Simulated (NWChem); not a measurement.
Isomers of C$_{3}$H$_{4}$BNO, each optimised at B3LYP/6-31G* with NWChem, gas phase unless a solvent is named. Flexible species stand in one conformer each, which need not be the lowest. Pople sets run with spherical d functions. Relative energies count from the lowest isomer at each level and are electronic, without zero-point energy, on those geometries. Shieldings are non-relativistic GIAO values without spin-orbit effects.

A: OB1C=CN=C1
B: O=CB1C=NC1
C: C1=CB(N=C1)O

```json
[
 {"quantity": "relative energy, B3LYP/6-31G* (kcal/mol)", "A": "20.2", "B": "73.1", "C": "0.0"},
 {"quantity": "relative energy, PBE/def2-SVP (kcal/mol)", "A": "19.7", "B": "73.6", "C": "0.0"},
 {"quantity": "relative energy, B3LYP/def2-SVP (kcal/mol)", "A": "20.4", "B": "78.8", "C": "0.0"},
 {"quantity": "relative energy, CAM-B3LYP/def2-SVP (kcal/mol)", "A": "20.7", "B": "81.6", "C": "0.0"},
 {"quantity": "11B shift against boron trifluoride, PBE0/pcSseg-1 (ppm)", "A": "30.6", "B": "0.4", "C": "28.7"}
]
```
